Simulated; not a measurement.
The numbers below are computed, except where a source is named.
Neutral livermorium, 116 electrons, occupied as [Rn] 5f14 6d10 7s2 7p4 (a chosen configuration; the ground configuration is not known). Level of theory: Dirac Kohn-Sham, AM05, spin-unpolarised, spherical densities, finite nucleus; open shells are shared between the two j in proportion to 2j + 1; Fermi nuclear charge, rms radius 6.12 fm (estimated from 0.836 A^(1/3) + 0.57 fm) (a radial shooting solver on a logarithmic mesh with Libxc functionals).

Normalised radial functions P(r) = r R(r) (large component), r in bohr:

r	6d3/2	6d5/2	7p1/2
0.002559	0.0010	0.0003	0.0417
0.003003	0.0013	0.0004	0.0467
0.003524	0.0019	0.0007	0.0522
0.004135	0.0027	0.0011	0.0583
0.004853	0.0038	0.0016	0.0650
0.005695	0.0053	0.0025	0.0721
0.006683	0.0076	0.0038	0.0794
0.007905	0.0109	0.0060	0.0870
0.009277	0.0154	0.0090	0.0936
0.01089	0.0218	0.0134	0.0989
0.01278	0.0305	0.0197	0.1018
0.01499	0.0423	0.0287	0.1011
0.01759	0.0582	0.0412	0.0951
0.02065	0.0788	0.0582	0.0825
0.02442	0.1063	0.0817	0.0604
0.02866	0.1382	0.1100	0.0305
0.03363	0.1744	0.1437	-0.0074
0.03947	0.2124	0.1809	-0.0501
0.04632	0.2469	0.2177	-0.0920
0.05436	0.2700	0.2472	-0.1244
0.06379	0.2713	0.2598	-0.1370
0.07546	0.2372	0.2425	-0.1185
0.08855	0.1621	0.1864	-0.0665
0.1039	0.0450	0.0877	0.0132
0.1219	-0.1009	-0.0458	0.1017
0.1431	-0.2458	-0.1899	0.1689
0.1679	-0.3465	-0.3055	0.1826
0.1971	-0.3580	-0.3473	0.1236
0.2331	-0.2444	-0.2750	-0.0065
0.2736	-0.0276	-0.0935	-0.1497
0.321	0.2361	0.1535	-0.2453
0.3767	0.4536	0.3833	-0.2361
0.4421	0.5303	0.5017	-0.1070
0.5188	0.4139	0.4444	0.0981
0.6088	0.1213	0.2089	0.2914
0.7202	-0.2861	-0.1618	0.3831
0.8452	-0.6550	-0.5287	0.3134
0.9918	-0.9100	-0.8120	0.1034
1.164	-1.0053	-0.9541	-0.1829
1.366	-0.9495	-0.9478	-0.4621
1.603	-0.7897	-0.8270	-0.6649
1.881	-0.5865	-0.6453	-0.7567
2.225	-0.3819	-0.4446	-0.7364
2.611	-0.2269	-0.2806	-0.6353
3.064	-0.1201	-0.1592	-0.4935
3.596	-0.0560	-0.0805	-0.3463
4.22	-0.0227	-0.0357	-0.2187
4.952	-0.0078	-0.0137	-0.1232
5.811	-0.0022	-0.0044	-0.0611
6.874	-0.0005	-0.0011	-0.0251
8.067	-0.0001	-0.0002	-0.0091
9.467	0.0000	0.0000	-0.0027
11.11	0.0000	0.0000	-0.0007

6d3/2: eigenvalue -29.138 eV, 3 radial nodes at r = 0.109, 0.278, 0.641 bohr, <r> = 1.36 bohr, 90 % of the charge inside 1.99 bohr. 6d5/2: eigenvalue -23.530 eV, 3 radial nodes at r = 0.116, 0.291, 0.672 bohr, <r> = 1.45 bohr, 90 % of the charge inside 2.14 bohr. 7p1/2: eigenvalue -10.499 eV, 5 radial nodes at r = 0.0327, 0.101, 0.231, 0.482, 1.05 bohr, <r> = 2.34 bohr, 90 % of the charge inside 3.44 bohr.

The calculation behind this took 0.29 s of wall time on one thread of Arm Neoverse N1. The host was shared, so the time is rough.
